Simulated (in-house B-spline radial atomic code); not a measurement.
Inner levels of bohrium as electrons are removed. A shift is the extra binding of the orbital against the neutral atom ([Rn] 5f14 6d3/2(4) 6d5/2(1) 7s2). The density at the nucleus is averaged over the nuclear charge. Computed with a B-spline radial code for spherical atoms: Dirac-Hartree-Fock, jj configuration that fills j = l - 1/2 first, finite nuclei.

For ions that NIST doesn't list, the configuration is carried over from the isoelectronic series.

A number in brackets counts the electrons of a j subshell.

```tsv
ion	configuration	shift of 1s1/2 (eV)	radius of 1s1/2 (bohr)	Σ<r²> (bohr²)	change of density at nucleus (bohr⁻³)
Bh98+	[He] 2s2 2p1/2(2) 2p3/2(3)	12193.8	0.01068	0.015605	-1.04821e+06
Bh99+	[He] 2s2 2p1/2(2) 2p3/2(2)	12900.4	0.010677	0.012945	-1.02258e+06
Bh100+	[He] 2s2 2p1/2(2) 2p3/2(1)	?	?	?	?
Bh101+	[He] 2s2 2p1/2(2)	14328.9	0.010669	0.007764	-970543
Bh102+	[He] 2s2 2p1/2(1)	15365.7	0.010658	0.0062417	-1.19147e+06
Bh103+	[He] 2s2	?	?	?	?
Bh104+	[He] 2s1	17226.4	0.010646	0.0025262	-2.92889e+06
Bh105+	1s2	18044.7	0.01064	0.00032639	-4.46092e+06
Bh106+	1s1	20541.3	0.010584	0.00016147	-1.15905e+07
```

(1) Fill in the row of Bh100+.

(2) Fill in the row of Bh103+.

Results:

(1) shift of 1s1/2 (eV): 13612.1; radius of 1s1/2 (bohr): 0.010673; Σ<r²> (bohr²): 0.010331; change of density at nucleus (bohr⁻³): -996689.

(2) shift of 1s1/2 (eV): 16413.3; radius of 1s1/2 (bohr): 0.010647; Σ<r²> (bohr²): 0.0047569; change of density at nucleus (bohr⁻³): -1.41975e+06.

Run times: 10 timed runs behind this took 0.08 to 2.4 s of wall time each (median 0.16 s), on one thread (processor not recorded).
